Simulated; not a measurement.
Es2+, 97 electrons, occupied as [Rn] 5f11. All-electron calculation, Dirac Kohn-Sham, PBE, spin-unpolarised, spherical densities, finite nucleus; open shells are shared between the two j in proportion to 2j + 1; Fermi nuclear charge, rms radius 5.85 fm (estimated from 0.836 A^(1/3) + 0.57 fm). Program: a radial shooting solver on a logarithmic mesh with Libxc functionals.

Unscreened Slater integrals over Kohn-Sham orbitals (eV). Large and small components are both included.

\begin{tabular}{lr}
integral & value \\ \hline
F0(5f7/2,5f7/2) & 21.397 \\
F2(5f7/2,5f7/2) & 10.421 \\
F4(5f7/2,5f7/2) & 6.7478 \\
F6(5f7/2,5f7/2) & 4.9357 \\
F0(5f7/2,5f5/2) & 21.769 \\
F2(5f7/2,5f5/2) & 10.622 \\
F4(5f7/2,5f5/2) & 6.8852 \\
G2(5f7/2,5f5/2) & 10.605 \\
G4(5f7/2,5f5/2) & 6.8763 \\
G6(5f7/2,5f5/2) & 5.0330 \\
F0(5f7/2,6p3/2) & 16.457 \\
F2(5f7/2,6p3/2) & 7.0061 \\
G2(5f7/2,6p3/2) & 4.5140 \\
G4(5f7/2,6p3/2) & 3.3122 \\
F0(5f7/2,6p1/2) & 18.598 \\
G4(5f7/2,6p1/2) & 4.6287 \\
F0(5f5/2,5f5/2) & 22.158 \\
F2(5f5/2,5f5/2) & 10.843 \\
F4(5f5/2,5f5/2) & 7.0388 \\
F0(5f5/2,6p3/2) & 16.613 \\
F2(5f5/2,6p3/2) & 6.9374 \\
G2(5f5/2,6p3/2) & 4.2991 \\
G4(5f5/2,6p3/2) & 3.1809 \\
F0(5f5/2,6p1/2) & 18.824 \\
G2(5f5/2,6p1/2) & 6.2772 \\
F0(6p3/2,6p3/2) & 14.436 \\
F2(6p3/2,6p3/2) & 7.8685 \\
F0(6p3/2,6p1/2) & 15.571 \\
G2(6p3/2,6p1/2) & 7.7743 \\
F0(6p1/2,6p1/2) & 17.159 \\
\end{tabular}

The run behind this took 0.33 s of wall time on one thread (processor not recorded).
